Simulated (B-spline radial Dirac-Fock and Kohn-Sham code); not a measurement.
## How the binding energies of Rh⁷⁺ add up

System: the Rh⁷⁺ ion, configuration [Kr] 4d2, inside a Watson sphere of charge -7 and radius 2.2 Å (a model of the Madelung potential; inside it an electron's potential energy is raised by 45.8 eV); nuclear rms radius 4.4945 fm (A = 103).

The run's input, task.json:

```json
{"items": [{
  "Z": 45,
  "q": 7,
  "cfg": [[1, 0, 2], [2, 0, 2], [2, 1, 6], [3, 0, 2], [3, 1, 6], [3, 2, 10], [4, 0, 2], [4, 1, 6], [4, 2, 2]],
  "A": 103,
  "rrms": 4.4945,
  "watson": [-7, 2.2],
  "do": ["binding"]
}]}
```

Launch: `python xray_run.py task.json out`

Level of theory: Dirac-Fock ΔSCF + Breit + QED; a radial atomic solver. Correlation energy is missing from these numbers. Energies are counted from the vacuum level.

All terms are in eV, carry their sign (relaxation lowers the binding energy) and add up to the binding energy; ⟨r⟩ is the mean radius of the orbital in the initial state.

| subshell | −ε (Koopmans) | relaxation | Gaunt | retardation | QED | binding energy | ⟨r⟩ (bohr) |
| --- | --- | --- | --- | --- | --- | --- | --- |
| K (1s) | 23431.1 | -55.31 | -49.15 | 3.76 | -22.75 | 23307.7 | 0.033 |
| L1 (2s) | 3540.8 | -26.31 | -4.19 | 0.21 | -2.71 | 3507.8 | 0.141 |
| L2 (2p1/2) | 3273.0 | -29.39 | -7.60 | 0.84 | 0.25 | 3237.1 | 0.120 |
| L3 (2p3/2) | 3127.6 | -28.51 | -5.44 | 0.97 | -0.04 | 3094.6 | 0.125 |
| M1 (3s) | 726.1 | -7.80 | -0.54 | 0.01 | -0.52 | 717.2 | 0.388 |
| M2 (3p1/2) | 619.9 | -8.12 | -1.07 | 0.11 | 0.05 | 610.9 | 0.381 |
| M3 (3p3/2) | 594.0 | -7.80 | -0.69 | 0.14 | 0.00 | 585.6 | 0.391 |
| M4 (3d3/2) | 407.4 | -8.95 | -0.25 | 0.01 | 0.05 | 398.3 | 0.367 |
| M5 (3d5/2) | 402.4 | -8.82 | -0.08 | 0.01 | 0.04 | 393.5 | 0.370 |
| N1 (4s) | 163.8 | -1.14 | -0.09 | 0.00 | -0.10 | 162.4 | 0.946 |
| N2 (4p1/2) | 126.2 | -1.07 | -0.17 | 0.02 | 0.01 | 125.0 | 0.999 |
| N3 (4p3/2) | 121.6 | -1.01 | -0.10 | 0.02 | 0.00 | 120.5 | 1.021 |
| N4,5 (4d) | 69.15 | -0.66 | 0.00 | 0.00 | 0.01 | 68.50 | 1.179 |

For the deepest level, K (1s), the Breit terms make up -0.195 % of the binding energy, QED -0.098 % and orbital relaxation -0.237 %.

Values without a named source are computed, but for edge energies of neutral atoms, which are taken from tables.
